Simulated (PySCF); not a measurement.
Electron correlation in At⁻ (astatine, charge -1)

[Rn], closed-shell 1S. Calculation: PySCF 2.14, in aug-cc-pwCVTZ-DK3; scalar relativity by spin-free X2C-1e. Frozen: [Kr] 4d10 4f14; 26 electrons correlated.

MP2 pair energies summed by pair of shells (mhartree):

```csv
pair,energy,share (%)
5d-5d,-286.14,35.1
5d-6p,-128.48,15.8
5p-5d,-108.84,13.4
6p-6p,-97.11,11.9
5d-6s,-59.06,7.2
6s-6p,-35.54,4.4
5p-5p,-30.85,3.8
5s-5d,-19.81,2.4
5s-5p,-14.08,1.7
5p-6p,-13.12,1.6
5p-6s,-10.45,1.3
6s-6s,-6.25,0.8
5s-5s,-2.64,0.3
5s-6p,-1.43,0.2
5s-6s,-1.11,0.1
```

Total MP2 correlation energy: -814.91 mhartree.

Same-spin part -287.50 and opposite-spin part -527.41 mhartree; SCS-MP2 scales them by 1/3 and 6/5 to -728.72 mhartree.
